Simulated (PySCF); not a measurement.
**Ions at one geometry of [Y(mal)]2+**

PySCF 2.14.0, RKS PBE0, Y def2-SVP with ECP28, O def2-SVP, C def2-SVP, H def2-SVP; non-relativistic Hamiltonian with scalar-relativistic core potentials where named; density fitting; no spin-orbit coupling; singlets restricted, open shells unrestricted. The geometry is relaxed for charge +2, singlet, vacuum:

```xyz
9

Y     0.0000    0.0000   -0.9050
O     1.2969    0.0000    0.6452
O    -1.2969    0.0000    0.6452
C     1.2164    0.0000    1.9456
C    -1.2164    0.0000    1.9456
C     0.0000    0.0000    2.6231
H     2.1764    0.0000    2.4845
H    -2.1764    0.0000    2.4845
H     0.0000    0.0000    3.7160
```

Energies count from the relaxed state; an electron taken off or put on is at rest in vacuum. Charges and spins are Mulliken's.

| state | energy (eV) | spin squared | charge on Y1 (e) | spin on Y1 (e) | dipole about the centre of mass (D) |
| --- | --- | --- | --- | --- | --- |
| charge +2, singlet, vacuum | 0.00 | 0.00 | 1.75 | 0.00 | 3.12 |
| charge +3, doublet, vacuum | 19.16 | 0.76 | 2.00 | 0.02 | 2.97 |

Problem. What does the state charge +1, doublet, vacuum give?

Solution. energy (eV) -10.51, spin squared 0.77, charge on Y1 (e) 1.29, spin on Y1 (e) 0.56, dipole about the centre of mass (D) 5.83.

With an electron taken off (doublet) the charges change, summed by element, by Y +0.25 e, O +0.15 e, C +0.36 e, H +0.24 e. The vertical ionisation energy is 19.16 eV, against −ε(HOMO) = 17.03 eV of the relaxed state. The level lies 2.1 eV too high, as is usual for semilocal functionals and global hybrids, which keep a self-interaction error.

With an electron put on (doublet) the charges change, summed by element, by Y -0.46 e, O -0.05 e, C -0.25 e, H -0.24 e. The vertical electron affinity is 10.51 eV, against −ε(LUMO) = 12.52 eV of the relaxed state.

Open shells may have lower solutions than those found.

Run times: 4 timed runs behind this (inputs of 9 atoms) took 4.5 to 34 s of wall time each, on 2 threads of Intel Xeon Platinum 8488C (Sapphire Rapids). The hosts were shared, so the times are rough.
